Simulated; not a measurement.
Input (B3LYP/LANL2DZ): The .json file is the Basis Set Exchange's LANL2DZ.

Input:
```yaml
crystal:
  periodic: [false, false, false]
  atoms:
    - {symbol: O, position_ang: [0.25400600, 0.26960200, 0.01038300]}
    - {symbol: H, position_ang: [-0.60530200, -0.16674500, -0.00407800]}
    - {symbol: H, position_ang: [0.89953500, -0.44384500, -0.02398400]}
    - {symbol: H, position_ang: [-2.32628400, -1.54622500, -0.05500100]}
basis:
  gaussian:
    orbitals: LANL2DZ.json
hamiltonian:
  xc: {name: B3LYP}
magnetization: {spin_polarized: true, initial_magnetization: 1}
output: {forces: true}
```

Output:

```
Functional definition: B3LYP
integrals: 0.00 GiB planned
192 factors; integrals over basis functions are off by at most 3.9e-4 eV
mean field: 0.05 GiB planned
mean field evaluation 1: about -2088.9051 eV, gradient 3.2e1 eV
mean field evaluation 2: about -2065.8118 eV, gradient 6.9e1 eV
mean field evaluation 4: about -2092.9217 eV, gradient 2.0e0 eV
mean field evaluation 8: about -2092.9185 eV, gradient 3.6e-2 eV
mean field -2092.91853302 eV, -76.9133374573 hartree, gradient 7.6e-5 eV, S^2 0.750112; 0 other end points of the search recorded, 0 dependent functions left out
the calculation of the forces begins
reference -2092.91865598 eV, -76.9133419761 hartree; 6, 5 occupied and 9, 10 virtual orbitals, 192 factors
Total energy: -2092.91865598 eV, -76.9133419761 hartree
Atom 0 at     0.254006     0.269602     0.010383 Å, force     0.071571     0.369436     0.015674 eV/Å
Atom 1 at    -0.605302    -0.166745    -0.004078 Å, force    -1.036111    -0.017819     0.004644 eV/Å
Atom 2 at     0.899535    -0.443845    -0.023984 Å, force     0.948313    -0.364719    -0.020802 eV/Å
Atom 3 at    -2.326284    -1.546225    -0.055001 Å, force     0.016227     0.013103     0.000484 eV/Å
Dipole moment:    -0.118709    -0.536797    -0.022697 e Å
```

The geometry given is a B3LYP-D3(BJ)/def2-TZVP minimum.
